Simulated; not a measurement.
Reaction (formal exchange of groups at the Sb–H bond): `[SiH3][SbH2]` + `CCC(C)Cl` → `[CH3][SbH][SiH3]` + `CCCCl`

Program: an electronic-structure code. Geometries: PBE0-D4/def2-TZVP. ΔE: electronic, gas phase. CCSD(T)/CBS is the MP2 limit (def2-TZVPP, def2-QZVPP) plus CCSD(T) − MP2 in def2-TZVPP, frozen cores. DFT in def2-TZVPP. HSE06 is defined as in plane-wave codes. def2 core potentials past Kr. For Sb outer-core shells are correlated without core-valence functions, which leaves a few kJ/mol of doubt a bond. Each species was taken in one conformer, which may not be the lowest.

`[SiH3][SbH2]`:

Z-matrix (Å, degrees):
```
Si
Sb 1 2.574
H 1 1.485 2 112.8
H 1 1.487 2 108.7 3 -121.0
H 1 1.487 2 108.6 3 121.0
H 2 1.708 1 90.9 3 -46.0
H 2 1.709 1 91.0 3 45.5
```

`CCC(C)Cl`:

Cartesian coordinates in Å:
```
C 0.051 -1.730 0.897
C -0.512 -0.415 0.392
C 0.476 0.438 -0.378
C -0.080 1.789 -0.762
Cl 1.001 -0.424 -1.875
H -0.699 -2.278 1.471
H 0.373 -2.363 0.068
H 0.914 -1.565 1.548
H -0.855 0.191 1.240
H -1.388 -0.590 -0.240
H 1.395 0.555 0.200
H -0.348 2.345 0.141
H -0.976 1.675 -1.376
H 0.650 2.372 -1.324
```

`[CH3][SbH][SiH3]`:

Z-matrix (Å, degrees):
```
C
Sb 1 2.169
H 1 1.090 2 108.5
H 1 1.088 2 111.2 3 120.8
H 1 1.090 2 108.6 3 -118.3
Si 2 2.571 1 93.8 3 -74.8
H 2 1.712 1 94.3 3 -165.7
H 6 1.489 2 111.8 1 -44.0
H 6 1.487 2 110.3 1 -165.4
H 6 1.489 2 109.1 1 75.7
```

`CCCCl`:

Z-matrix (Å, degrees):
```
C
C 1 1.517
H 1 1.091 2 111.0
H 1 1.092 2 111.0 3 120.1
H 1 1.094 2 111.1 3 -120.0
C 2 1.511 1 114.0 3 61.1
H 2 1.094 1 110.4 3 -61.9
H 2 1.097 1 109.9 3 -179.2
Cl 6 1.790 2 112.2 1 -64.7
H 6 1.089 2 111.6 1 176.4
H 6 1.091 2 111.6 1 54.3
```

```
           level  ΔE (kJ/mol)  difference from CCSD(T)/CBS
     LDA (SPW92)          8.9                         15.0
       revPBE-D4         -4.4                          1.7
          B97M-V          3.3                          9.4
        HSE06-D4         -2.9                          3.2
          r2SCAN         -2.5                          3.6
            PBE0         -3.1                          3.0
           HSE06         -3.3                          2.8
     HF/def2-SVP          9.7                         15.8
CCSD(T)/def2-SVP         15.9                         22.0
  MP2/def2-TZVPP         -5.7                          0.4
     CCSD(T)/CBS         -6.1                            0
```

Largest T1 diagnostic among the species: 0.014.

From BLYP to BHLYP (50 % exact exchange), in def2-TZVPP and without D4, ΔE moves by +6.9 kJ/mol. At CCSD(T), def2-SVP lies +22.1 kJ/mol from the extrapolated value and def2-TZVPP +3.5 kJ/mol.

CCSD(T)/CBS has its own doubt, a few kJ/mol and more with outer-core shells, so smaller differences from it don't rank the levels.

Wall times of runs on species here (7 to 14 atoms): revPBE-D4/def2-TZVPP single point (4 runs), 1.4 to 3 s each on 2 to 4 threads; PBE-D4/def2-TZVPP single point (4 runs), 1.8 to 3.8 s each on 2 to 4 threads; CCSD(T)/def2-QZVPP single point, 6.5 s on one NVIDIA H100 GPU, with 2 threads; B97M-V/def2-TZVPP single point (4 runs), 6.5 to 14 s each on 2 to 4 threads; MP2/def2-QZVPP single point (3 runs), 13 to 34 s each on 2 to 4 threads; CCSD(T)/def2-TZVPP single point (4 runs), 30 s to 7.6 min each on 2 to 4 threads. They ran on Arm Neoverse V1 or Arm Neoverse V2 (where recorded). Some hosts and some GPUs were shared, so the times are rough. The program was a development build.
